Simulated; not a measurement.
# Nudged elastic band run: CH₃AlFS, charge +1

input.yaml

```yaml
crystal:
  periodic: [false, false, false]
  atoms:
    - { symbol: C, position_ang: [-0.450138, 1.322582, 0.355684] }
    - { symbol: S, position_ang: [1.079478, 0.774243, 0.172643] }
    - { symbol: Al, position_ang: [0.605068, -1.39375, -0.378316] }
    - { symbol: F, position_ang: [-1.007718, -1.443495, -0.349002] }
    - { symbol: H, position_ang: [-0.652628, 2.373499, 0.634298] }
    - { symbol: H, position_ang: [-1.329604, 0.659855, 0.206697] }
    - { symbol: H, position_ang: [1.755532, -2.292932, -0.642025] }
total_charge: 1
basis:
  gaussian: { orbitals: STO-3G }
hamiltonian:
  xc: pbe0
  dispersion: d4
neb:
  order_check: false
  images: 9
  f_tol: 0.05
  max_iterations: 60
  initial_path: idpp
  final_atoms:
    - { symbol: C, position_ang: [-0.4505588, 1.32179588, 0.35548396] }
    - { symbol: S, position_ang: [1.07964556, 0.77500561, 0.17382622] }
    - { symbol: Al, position_ang: [0.60566698, -1.39236406, -0.37781073] }
    - { symbol: F, position_ang: [-1.00726837, -1.44068496, -0.34797247] }
    - { symbol: H, position_ang: [-1.32864736, 0.65742957, 0.20528088] }
    - { symbol: H, position_ang: [-0.65377152, 2.37242912, 0.63409333] }
    - { symbol: H, position_ang: [1.75492351, -2.29360917, -0.64292219] }
```

Command:

```bash
$ dft run input.yaml --threads 1 --pin off --max-ram 2048MiB --backend cpu --events-out ev --progress --plain --runs-dir out
```

Output, in part (warnings, iteration lines, the closing report on the highest movable image, with atoms numbered from 0; the dipole of an ion depends on the origin):

```
NEB end point (image 0): max|allowed force component| = 1.435e-2 eV/Å (the criterion of neb.relax_end_points is 1.000e-2)
NEB end point (image 10): max|allowed force component| = 4.553e-3 eV/Å (the criterion of neb.relax_end_points is 1.000e-2)
NEB iter   1: max|band force component| = 1.081e0 eV/Å  barrier→ = 1.3984 eV  barrier← = 1.3984 eV  Δτ_max = 0.2000 Å  (267 SCF iters)
NEB iter   2: max|band force component| = 2.490e0 eV/Å  barrier→ = 1.6118 eV  barrier← = 1.6118 eV  Δτ_max = 0.1031 Å  (275 SCF iters)
NEB iter   3: max|band force component| = 1.413e0 eV/Å  barrier→ = 1.3069 eV  barrier← = 1.3069 eV  Δτ_max = 0.1004 Å  (234 SCF iters)
NEB iter   4: max|band force component| = 1.326e0 eV/Å  barrier→ = 1.2095 eV  barrier← = 1.2095 eV  Δτ_max = 0.0506 Å  (237 SCF iters)
NEB iter   5: max|band force component| = 7.639e-1 eV/Å  barrier→ = 1.2044 eV  barrier← = 1.2044 eV  Δτ_max = 0.0508 Å  (235 SCF iters)
NEB iter   6: max|band force component| = 4.994e-1 eV/Å  barrier→ = 1.1703 eV  barrier← = 1.1703 eV  CI = image 5  Δτ_max = 0.0504 Å  (234 SCF iters)
NEB iter   7: max|band force component| = 4.256e-1 eV/Å  barrier→ = 1.1607 eV  barrier← = 1.1607 eV  CI = image 5  Δτ_max = 0.0504 Å  (237 SCF iters)
NEB iter   8: max|band force component| = 3.412e-1 eV/Å  barrier→ = 1.1482 eV  barrier← = 1.1482 eV  CI = image 5  Δτ_max = 0.0504 Å  (235 SCF iters)
NEB iter   9: max|band force component| = 3.113e-1 eV/Å  barrier→ = 1.1375 eV  barrier← = 1.1375 eV  CI = image 5  Δτ_max = 0.0498 Å  (234 SCF iters)
NEB iter  10: max|band force component| = 5.601e-1 eV/Å  barrier→ = 1.1302 eV  barrier← = 1.1302 eV  CI = image 5  Δτ_max = 0.0250 Å  (234 SCF iters)
NEB iter  11: max|band force component| = 4.416e-1 eV/Å  barrier→ = 1.1279 eV  barrier← = 1.1279 eV  CI = image 5  Δτ_max = 0.0252 Å  (234 SCF iters)
NEB iter  12: max|band force component| = 4.339e-1 eV/Å  barrier→ = 1.1232 eV  barrier← = 1.1232 eV  CI = image 5  Δτ_max = 0.0125 Å  (235 SCF iters)
NEB iter  13: max|band force component| = 2.136e-1 eV/Å  barrier→ = 1.1219 eV  barrier← = 1.1219 eV  CI = image 5  Δτ_max = 0.0252 Å  (234 SCF iters)
NEB iter  14: max|band force component| = 1.415e-1 eV/Å  barrier→ = 1.1195 eV  barrier← = 1.1196 eV  CI = image 5  Δτ_max = 0.0502 Å  (233 SCF iters)
NEB iter  15: max|band force component| = 1.137e-1 eV/Å  barrier→ = 1.1177 eV  barrier← = 1.1177 eV  CI = image 5  Δτ_max = 0.0501 Å  (224 SCF iters)
NEB iter  16: max|band force component| = 6.608e-2 eV/Å  barrier→ = 1.1170 eV  barrier← = 1.1170 eV  CI = image 5  Δτ_max = 0.0495 Å  (233 SCF iters)
NEB iter  17: max|band force component| = 1.095e0 eV/Å  barrier→ = 1.1167 eV  barrier← = 1.1167 eV  CI = image 5  Δτ_max = 0.0250 Å  (220 SCF iters)
NEB iter  18: max|band force component| = 7.570e-1 eV/Å  barrier→ = 1.1169 eV  barrier← = 1.1169 eV  CI = image 5  Δτ_max = 0.0126 Å  (231 SCF iters)
NEB iter  19: max|band force component| = 2.081e-1 eV/Å  barrier→ = 1.1170 eV  barrier← = 1.1170 eV  CI = image 5  Δτ_max = 0.0250 Å  (240 SCF iters)
NEB iter  20: max|band force component| = 3.153e-1 eV/Å  barrier→ = 1.1165 eV  barrier← = 1.1165 eV  CI = image 5  Δτ_max = 0.0126 Å  (229 SCF iters)
NEB iter  21: max|band force component| = 3.334e-1 eV/Å  barrier→ = 1.1165 eV  barrier← = 1.1165 eV  CI = image 5  Δτ_max = 0.0063 Å  (224 SCF iters)
NEB iter  22: max|band force component| = 1.066e-1 eV/Å  barrier→ = 1.1165 eV  barrier← = 1.1165 eV  CI = image 5  Δτ_max = 0.0112 Å  (199 SCF iters)
NEB iter  23: max|band force component| = 1.461e-1 eV/Å  barrier→ = 1.1165 eV  barrier← = 1.1165 eV  CI = image 5  Δτ_max = 0.0051 Å  (196 SCF iters)
NEB iter  24: max|band force component| = 2.367e-2 eV/Å  barrier→ = 1.1165 eV  barrier← = 1.1165 eV  CI = image 5  Δτ_max = 0.0000 Å  (390 SCF iters)
Total energy: -20968.11763333 eV, -770.5641103245 hartree
Atom 0 at    -0.656857     1.091238     1.027381 Å, force     0.001903    -0.001698    -0.001051 eV/Å
Atom 1 at     0.689810     0.268985     0.576816 Å, force    -0.000516     0.000354    -0.000234 eV/Å
Atom 2 at     0.767200    -1.204159    -1.117662 Å, force    -0.000690     0.001416     0.001391 eV/Å
Atom 3 at    -0.724400    -1.235439    -1.721073 Å, force     0.000133    -0.000172    -0.000117 eV/Å
Atom 4 at    -0.881748     2.112660     0.651632 Å, force    -0.000058    -0.000355     0.000087 eV/Å
Atom 5 at    -1.330740     0.729365     1.833586 Å, force    -0.000528     0.000399     0.000012 eV/Å
Atom 6 at     2.136725    -1.762649    -1.250701 Å, force    -0.000245     0.000055    -0.000089 eV/Å
Dipole moment:     0.020176     0.075617     0.096150 e Å
```

The run converged. A vibrational analysis at the climbing image gives one clearly imaginary mode, 629i cm⁻¹: a first-order saddle point. Limits of this set-up: minimal basis.

Final band (atoms are numbered from 1 in the order of the input):

```
image  path coordinate (Å)  energy (kJ/mol)  dihedral H6–C1–S2–Al3 (°)
    0                 0.00              0.0                          0
    1                 0.52              2.0                          0
    2                 1.05              7.3                          6
    3                 1.57             28.1                         27
    4                 2.09             71.8                         57
    5                 2.62            107.7                         94
    6                 3.15             71.2                        129
    7                 3.68             27.5                        156
    8                 4.21              7.0                        175
    9                 4.73              2.1                       -180
   10                 5.26              0.0                        180
```

Run time: 9.7 min on 1 thread of Intel(R) Xeon(R) Processor @ 2.50GHz (Skylake/Cascade Lake) (shared host), peak memory 0.11 GiB.
